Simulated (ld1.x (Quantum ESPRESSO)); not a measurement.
**Transferability test, RRKJ potential for manganese (Mn)**

```json
{"Element": "manganese", "Generator": "ld1.x (Quantum ESPRESSO) 7.5", "Type": "norm-conserving RRKJ (Kleinman–Bylander form)", "Functional": "PW91", "Relativity": "scalar-relativistic", "Frozen core": "[Ne]", "Valence charge": "15", "Reference configuration": "3s2 3p6 3d5 4s2 4p0", "Partial waves": "3s (bound): rc 1.35 bohr; 3p (bound): rc 1.30 bohr; 3d (bound): rc 1.60 bohr", "Local potential": "all-electron potential smoothed inside 1.30 bohr (lloc = -1)", "Core correction": "Bessel-smoothed model core inside 0.85 bohr"}
```

Occupied shells without a wave of their own: 4s. They enter only through the test configuration that unscreens the potential, and ld1.x also counts them in the model core charge.

Energies are relative to the spin-unpolarised reference configuration 3s2 3p6 3d5 4s2 4p0; without spin polarisation the order of configurations can differ from experiment.

ld1.x takes every shell without a wave as core, so the model core holds the 4s electrons as well and exchange and correlation see them twice. This cancels in the reference configuration, but the file is broken for other ones, and its errors say nothing about a proper core correction.

```json
{"valence configuration": "3s2 3p6 3d5 4s1 4p0", "charge": "+1", "ΔE all-electron (eV)": "8.475", "error AE − PS (meV)": "-159"}
{"valence configuration": "3s2 3p6 3d5 4s0 4p0", "charge": "+2", "ΔE all-electron (eV)": "24.116", "error AE − PS (meV)": "-722"}
{"valence configuration": "3s2 3p6 3d4 4s0 4p0", "charge": "+3", "ΔE all-electron (eV)": "56.736", "error AE − PS (meV)": "-1033"}
{"valence configuration": "3s2 3p6 3d5 4s1 4p1", "charge": "0", "ΔE all-electron (eV)": "3.877", "error AE − PS (meV)": "-27"}
{"valence configuration": "3s2 3p6 3d6 4s0 4p0", "charge": "+1", "ΔE all-electron (eV)": "6.834", "error AE − PS (meV)": "-328"}
{"valence configuration": "3s2 3p6 3d5 4s0 4p2", "charge": "0", "ΔE all-electron (eV)": "7.972", "error AE − PS (meV)": "-95"}
{"valence configuration": "3s2 3p5 3d5 4s2 4p0", "charge": "+1", "ΔE all-electron (eV)": "62.036", "error AE − PS (meV)": "-228"}
```

Levels in the configuration 3s2 3p6 3d5 4s0 4p0:

```tsv
level	all-electron (eV)	pseudo (eV)
3s	-103.729	-104.124
3p	-72.502	-72.866
3d	-24.408	-24.800
```

ld1.x printed “convergence not achieved” for 1 of the counted tests; its residual had stalled under 1e-8, short of the target of 1e-14.

The calculation behind this took 2.7 s (wall time) on one thread (processor not recorded).
